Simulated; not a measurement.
Ba3+, 53 electrons, occupied as [Kr] 4d10 5s2 5p5.

Method: scalar-relativistic Kohn-Sham, r2SCAN, spin-unpolarised, spherical densities, finite nucleus; meta-GGA in the generalised Kohn-Sham scheme; Fermi nuclear charge, rms radius 4.8378 fm; computed with a radial shooting solver on a logarithmic mesh with Libxc functionals.

Energy parts (eV):
part                      energy
total                 -221347.23
kinetic                233667.38
electron-nucleus      -534201.79
Hartree                 84556.41
exchange-correlation    -5369.24

Orbitals (lengths in bohr, moments of r in powers of bohr; r(max) is where P^2 peaks):
[
 {"orbital": "1s", "occ.": "2", "eigenvalue (eV)": "-37346.49", "<1/r>": "60.69", "r(max)": "0.01642", "<r^4>": "2.078e-06"},
 {"orbital": "2s", "occ.": "2", "eigenvalue (eV)": "-5943.324", "<1/r>": "13.97", "r(max)": "0.09283", "<r^4>": "0.0003469"},
 {"orbital": "2p", "occ.": "6", "eigenvalue (eV)": "-5328.987", "<1/r>": "13.27", "r(max)": "0.07464", "<r^4>": "0.0002529"},
 {"orbital": "3s", "occ.": "2", "eigenvalue (eV)": "-1282.073", "<1/r>": "5.060", "r(max)": "0.2659", "<r^4>": "0.01429"},
 {"orbital": "3p", "occ.": "6", "eigenvalue (eV)": "-1083.928", "<1/r>": "4.793", "r(max)": "0.2603", "<r^4>": "0.01499"},
 {"orbital": "3d", "occ.": "10", "eigenvalue (eV)": "-796.4829", "<1/r>": "4.535", "r(max)": "0.2154", "<r^4>": "0.01274"},
 {"orbital": "4s", "occ.": "2", "eigenvalue (eV)": "-274.8701", "<1/r>": "2.078", "r(max)": "0.6251", "<r^4>": "0.3825"},
 {"orbital": "4p", "occ.": "6", "eigenvalue (eV)": "-210.5622", "<1/r>": "1.916", "r(max)": "0.6534", "<r^4>": "0.5073"},
 {"orbital": "4d", "occ.": "10", "eigenvalue (eV)": "-116.8356", "<1/r>": "1.655", "r(max)": "0.6947", "<r^4>": "0.9046"},
 {"orbital": "5s", "occ.": "2", "eigenvalue (eV)": "-58.6623", "<1/r>": "0.8148", "r(max)": "1.464", "<r^4>": "12.28"},
 {"orbital": "5p", "occ.": "5", "eigenvalue (eV)": "-42.5787", "<1/r>": "0.7086", "r(max)": "1.642", "<r^4>": "20.84"}
]

The highest occupied level is 5p at -42.579 eV. The electron density at the nucleus is 3.342e+05 e/bohr^3 (large components only). The density falls to 0.001 e/bohr^3 at r = 3.55 bohr. Summed over all electrons, <r^2> = 38.29 bohr^2, which gives a Langevin (diamagnetic) susceptibility term of -30.3 x 10^-6 cm^3/mol. For comparison, the ionisation energy in NIST's Atomic Spectra Database is 47.0 eV (semi-empirical). In exact Kohn-Sham theory the highest level is minus the ionisation energy, but local and semilocal functionals leave it too shallow, through self-interaction and a potential that decays too fast; potentials with the right tail come closer.

Beside tabulated values, note that spin-unpolarised runs miss the spin-polarisation part of the exchange energy of open shells.

Time and hardware: the run behind this took 0.13 s on one thread (processor not recorded).
